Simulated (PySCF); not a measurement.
Cost against size for one kind of job: PySCF, GIAO PBE0/pcSseg-1 NMR shielding, non-relativistic, gas phase; work: shieldings, charges and field gradients. Hardware: one thread of an Intel Xeon at 2.50 GHz, no GPU, shared host. Other jobs ran on the host; a repeat could differ by tens of per cent or more. Peak memory is the resident size of the whole Python process, interpreter and libraries included.

```tsv
species (SMILES)	atoms	electrons	basis functions	SCF cycles	wall time	peak memory
C=CCOCC	16	48	152	13	34 s	0.73 GiB
CC(C)(CS)[SiH2][SiH2]F	21	90	222	12	?	?
CS[Si@@H](F)C[C@@H](C)[SiH3]	21	90	222	12	?	?
CS[Si@@H](F)C[C@H](C)[SiH3]	21	90	222	12	2.0 min	1.1 GiB
C=C(C/C=N/C)B(C)P	22	76	225	14	?	?
NC(=O)[C@@H](C(F)F)[C@@H](F)C(Cl)Cl	18	112	248	15	2.8 min	1.1 GiB
```

Problem. Estimate the withheld figures.

Solution. `CC(C)(CS)[SiH2][SiH2]F`: 2.1 min, 1.0 GiB; `CS[Si@@H](F)C[C@@H](C)[SiH3]`: 2.0 min, 0.95 GiB; `C=C(C/C=N/C)B(C)P`: 2.4 min, 1.1 GiB.

Problem. Which species took longest, and how many times the shortest run?

Solution. `NC(=O)[C@@H](C(F)F)[C@@H](F)C(Cl)Cl`, at 2.8 min: about 4.9 times the shortest (34 s).
